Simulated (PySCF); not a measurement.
One of the candidates below gave these computed data.

All candidates are C9H9N.

| technique | computed result |
| --- | --- |
| Dipole | 2.37 D [PBE0/pcSseg-1] |
| NMR, other nuclei | isotropic shieldings of nuclei other than C and H, by class: -90 (1 N) ppm [GIAO PBE0/pcSseg-1] |
| Rotational structure | rotational constants A, B, C: 2.568, 0.957, 0.902 GHz [GFN2-xTB] |
| 13C NMR | chemical shifts (computed TMS as zero) by class: 158.1 (1 C), 156.0 (1 C), 155.5 (2 C), 147.6 (1 C), 129.8 (2 C), 128.1 (1 C), 125.5 (1 C) ppm [GIAO PBE0/pcSseg-1] |
| 1H NMR | chemical shifts (computed TMS as zero) by class: 9.01 (2 H), 7.24 (2 H), 6.91 (1 H), 5.63 (1 H), 5.63 (1 H), 5.31 (1 H), 4.82 (1 H) ppm [GIAO PBE0/pcSseg-1] |

Gas-phase values; electronic properties from PySCF, density fitting. Levels stand in brackets. Geometry: GFN2-xTB, one conformer, isolated molecule. Each NMR value is the plain mean over a class of atoms that symmetry, rotation or inversion makes alike.

Question: Which candidate is it?
A. `Cc1c[nH]c2ccccc12`
B. `CC1=CCC=CC=C1C#N`
C. `C=CC(=C)c1ccncc1`

Answer: C. It is `C=CC(=C)c1ccncc1`. Numbering: `[CH2:1]=[CH:2][C:3](=[CH2:4])[c:5]1[cH:6][cH:7][n:8][cH:9][cH:10]1`. Its formula, C9H9N, gives 6 degrees of unsaturation: 1 ring and 5 π bonds in the structure found (Kekulé form). 9 carbons fall into 7 classes; from least to most shielded: fully substituted alkene carbon [C3] (158.1 ppm), substituted aromatic carbon [C5] (156.0 ppm), aromatic CH next to a ring nitrogen [C7/C9] (155.5 ppm, 2 C), alkene CH carbon [C2] (147.6 ppm), aromatic CH carbon [C6/C10] (129.8 ppm, 2 C), terminal =CH2 carbon [C1] (128.1 ppm), terminal =CH2 carbon [C4] (125.5 ppm). Hydrogen classes from least to most shielded: 2 H on 2 like atoms (aromatic CH next to a ring nitrogen), C7/C9 (9.01 ppm), 2 H on 2 aromatic CH carbons, C6/C10 (7.24 ppm), 1 H on an alkene CH carbon, C2 (6.91 ppm), 1 H on a terminal =CH2 carbon, C1 (5.63 ppm), 1 H on a terminal =CH2 carbon, C4 (5.63 ppm), 1 H on a terminal =CH2 carbon, C4 (5.31 ppm), 1 H on a terminal =CH2 carbon, C1 (4.82 ppm). The other shieldings belong to: -90 ppm, pyridine-type nitrogen [N8]. The optimised geometry has point group Cs and is an asymmetric top.

The others, at the same levels:
- `Cc1c[nH]c2ccccc12` fails: it has 9 carbon classes against 7; its computed 13C shifts are 140.2 (1 C), 132.3 (1 C), 127.0 (1 C), 124.8 (1 C), 124.1 (1 C), 123.7 (1 C), 117.2 (1 C), 114.3 (1 C), 12.6 (1 C) ppm, 1H shifts are 7.96 (1 H), 7.51 (1 H), 7.46 (1 H), 7.44 (1 H), 7.38 (1 H), 6.93 (1 H), 2.56 (3 H) ppm and dipole moment is 2.10 D (against 2.37 D).
- `CC1=CCC=CC=C1C#N` fails: it has 9 carbon classes against 7; its computed 13C shifts are 149.1 (1 C), 140.2 (1 C), 132.8 (1 C), 130.9 (1 C), 124.6 (1 C), 123.1 (1 C), 122.8 (1 C), 32.0 (1 C), 23.9 (1 C) ppm, 1H shifts are 7.64 (1 H), 6.60 (1 H), 5.85 (1 H), 5.36 (1 H), 2.30 (3 H), 2.14 (2 H) ppm and rotational constant A is 2.293 GHz (against 2.568 GHz).

Each candidate is one conformer, not necessarily the lowest. Dipoles, sizes and rotational constants follow the conformer. The torsions of the flexible species, by atom-mapped SMILES:
- `[CH2:1]=[CH:2][C:3](=[CH2:4])[c:5]1[cH:6][cH:7][n:8][cH:9][cH:10]1`: C1–C2–C3–C4 180°, C2–C3–C5–C6 -90°

Cost: 3 timed runs behind this (PBE0/pcSseg-1 NMR shielding; inputs of 19 atoms) took 33 to 63 s of wall time each, on one thread of Arm Neoverse V2 (where recorded). Some hosts were shared with other jobs.
